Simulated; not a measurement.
The same path of C2H6BFSi (11 atoms, charge 0, multiplicity 1) was run twice with different band settings.

The calculation used RKS BLYP-D4/cc-pVDZ.

Relaxed end points:

```xyz
11
Properties=species:S:1:pos:R:3
F 1.429 1.547 0.846
C 0.978 0.369 0.211
C -0.038 -0.460 1.048
B -0.992 -1.004 -0.088
Si -0.266 0.474 -1.312
H 1.873 -0.247 -0.032
H 0.356 -1.089 1.874
H -0.737 0.280 1.533
H -1.758 -1.935 -0.068
H 0.275 0.251 -2.702
H -1.055 1.758 -1.288
```

```xyz
11
Properties=species:S:1:pos:R:3
F 1.124 1.690 1.241
C 0.911 0.641 0.316
C 0.057 -0.531 0.906
B -1.082 -0.760 -0.223
Si -0.504 0.966 -0.995
H 1.904 0.316 -0.057
H 0.674 -1.437 1.104
H -0.376 -0.206 1.873
H -1.957 -1.577 -0.332
H -0.394 -0.690 -1.417
H -0.293 1.531 -2.395
```

Common settings: movable images 7; climbing image yes; optimiser quadratic models (default); start path through a guess of the saddle point; force threshold 0.03 eV/Å; iteration limit 60; end points relaxed.

| run | spring |
| --- | --- |
| 1 | 5.0 eV/Å² |
| 2 | 2.0 to 10.0 eV/Å², energy-weighted |

Problem. What does each run give, and how far can it be trusted?

Solution. Run 1: converged after 14 iterations, highest image 0.417 eV above the first end. A vibrational analysis at the climbing image gives one clearly imaginary mode, 447i cm⁻¹: a first-order saddle point.
Run 2: converged after 13 iterations, highest image 0.417 eV above the first end. Another band between the same ends (7 images) ends at a top of the same energy, where a vibrational analysis finds 1 clearly imaginary mode.

Wall-clock times: BLYP-D4/cc-pVDZ relaxation (2 runs, 11 atoms), 33 to 42 s each; BLYP-D4/cc-pVDZ vibrational analysis, 79 s; BLYP-D4/cc-pVDZ path search (2 runs, 11 atoms), 3.2 to 3.4 min each. They ran on 2 threads of Arm Neoverse V1. Launch command: `dft run input.yaml --threads 2 --pin off --max-ram 3072MiB --backend cpu --events-out ev --progress --plain --runs-dir out`. This isn't a like-for-like benchmark. The hosts were shared, and the program was a development build.
